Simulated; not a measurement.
Co I, 27 electrons, occupied as [Ar] 3d7 4s2 (the NIST ground configuration).

Calculated with a radial shooting solver on a logarithmic mesh with Libxc functionals: non-relativistic Kohn-Sham, RPBE, spin-polarised, spherical densities, point nucleus; open shells are filled with parallel spins first.

Energy parts (hartree):
| part | energy |
|---|---|
| total | -1382.66963 |
| kinetic | 1381.61708 |
| electron-nucleus | -3294.72016 |
| Hartree | 589.54745 |
| exchange-correlation | -59.11400 |

Orbitals (lengths in bohr, moments of r in powers of bohr):
orbital  occ.  eigenvalue (hartree)   <1/r>      <r>
1s down     1             -276.2280   26.52  0.05690
1s up       1             -276.2278   26.52  0.05690
2s up       1             -32.46935   5.705   0.2588
2s down     1             -32.41126   5.713   0.2584
2p up       3             -28.17541   5.660   0.2264
2p down     3             -28.13277   5.666   0.2260
3s up       1              -3.72403   1.807   0.7820
3s down     1              -3.60273   1.800   0.7842
3p up       3              -2.44224   1.680   0.8184
3p down     3              -2.32239   1.671   0.8224
3d up       5              -0.35607   1.306    1.040
3d down     2              -0.24776   1.262    1.105
4s up       1              -0.20309  0.4509    2.895
4s down     1              -0.18430  0.4282    3.028
4p up       0              -0.05067  0.2971    4.412
4p down     0              -0.04536  0.2779    4.690

The highest occupied level is 4s down at -5.015 eV. Virial ratio -V/T = 2.00076. Summed over all electrons, <r^2> = 37.89 bohr^2, which gives a Langevin (diamagnetic) susceptibility term of -30 x 10^-6 cm^3/mol. The density falls to 0.001 e/bohr^3 at r = 4.41 bohr. The spin density at the nucleus is 0.041 e/bohr^3 (1s -0.009, 2s -1.463, 3s 0.797, 4s 0.716), a Fermi contact field of 2.14 T.

Timing: the run behind this needed 0.22 s (wall time) on one thread (processor not recorded).
